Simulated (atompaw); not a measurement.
Pseudopotential generation for gallium: PAW (atompaw), PBE, scalar-relativistic.

The input file (atompaw 4.2.0.5):

```
Ga 31
GGA-PBE scalarrelativistic loggrid 1500 logderivrange -3 5 201
4 4 3 0 0 0
4 1 1
0 0 0
c
c
c
v
c
c
v
c
1
2.40 2.30 1.90 1.55
y
0.25
n
y
0.5
n
custom polynom vanderbiltortho besselshape
2 0 troulliermartins
2.10
2.40
2.40
2.40
PWSCFOUT
UPFDX 0.0125d0 UPFXMIN -7.d0 UPFZMESH 31.d0
END
```

Command:

```bash
atompaw < Ga.input > Ga.log
```

The program printed (summary file):

```
[... start of the log left out ...]
   4  1      1.0000000E+00 -1.8956760E-01

 Total energy
   Total                    :    -3887.87566036633825
   Valence                  :     -153.26059149993668

 PAW parameters:
       lmax =            1
         rc =    2.4063275908263626
        irc =         1083
   rc_shape =    2.3073155593767201
    rc_vloc =    1.9018054861626086
    rc_core =    1.5544369556532218
   Vloc: Norm-conserving Troullier-Martins with l= 2;e=   0.0000E+00
   Projector type: polynomial pseudization + Vanderbilt ortho.
   Bessel compensation charge shape zeroed at   2.3073E+00

 Number of basis functions     4
 No.   n  nodes  l      Energy         Cp coeff         Occ
  1    4    3    0   -0.6577190E+00 -0.1747500E+01  0.2000000E+01
  2  999    4    0    0.2500000E+00  0.7300902E-01  0.0000000E+00
  3    4    2    1   -0.1895676E+00  0.7297446E+03  0.1000000E+01
  4  999    3    1    0.5000000E+00  0.1029361E+03  0.0000000E+00

 Eigenvalues of overlap operator (in the basis of projectors):
    1       -2.93649387E+05
    2       -5.55188668E+01
    3        1.02717020E+00
    4        1.53615303E+00

The overlap operator has at least one negative eigenvalue!
It might be not positive definite...
Program is stopping.
This probably means that your projectors are too similar
or that your PAW basis is incomplete.
Advice: try to change your input parameters (f.i. : reference energies).
```

The run stopped because the overlap operator built from these waves and projectors is not positive definite.

The run took about 5.7 s on one core of a shared server CPU.
